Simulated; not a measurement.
Values are calculated unless marked as measured or tabulated.
Pm58+, configuration [He] 2s1.

Code: a radial shooting solver on a logarithmic mesh with Libxc functionals. Model: scalar-relativistic Kohn-Sham, PBE, spin-polarised, spherical densities, point nucleus; open shells are filled with parallel spins first (spin-orbit coupling, left out, can overturn this in heavy ions).

Energy parts (eV):
| part | energy |
|---|---|
| total | -118527.56 |
| kinetic | 131863.85 |
| electron-nucleus | -252213.65 |
| Hartree | 3103.15 |
| exchange-correlation | -1280.91 |

Orbitals (lengths in bohr, moments of r in powers of bohr; <r^-3> diverges for s and p1/2; r(90%) holds 90 % of the orbital's charge):
| orbital | occ. | eigenvalue (eV) | <1/r> | r(90%) | <r^-3> |
|---|---|---|---|---|---|
| 1s up | 1 | -51536.47 | 67.67 | 0.0416 | - |
| 1s down | 1 | -51516.45 | 67.67 | 0.0416 | - |
| 2s up | 1 | -12720.84 | 16.60 | 0.144 | - |
| 2p up | 0 | -12119.16 | 15.57 | 0.131 | 11060 |
| 3s up | 0 | -5506.327 | 7.153 | 0.311 | - |

The highest occupied level is 2s up at -12720.8 eV. The density falls to 0.001 e/bohr^3 at r = 0.33 bohr. For comparison, the ionisation energy in NIST's Atomic Spectra Database is 12797.3 eV (theoretical). In exact Kohn-Sham theory the highest level is minus the ionisation energy, but local and semilocal functionals leave it too shallow, through self-interaction and a potential that decays too fast; potentials with the right tail come closer. Summed over all electrons, <r^2> = 0.01173 bohr^2, which gives a Langevin (diamagnetic) susceptibility term of -0.00929 x 10^-6 cm^3/mol. Spin moment in Bohr magnetons: 1.

Cost: the run behind this needed 0.09 s on one thread of Arm Neoverse N1. The host was shared, so the time is rough.
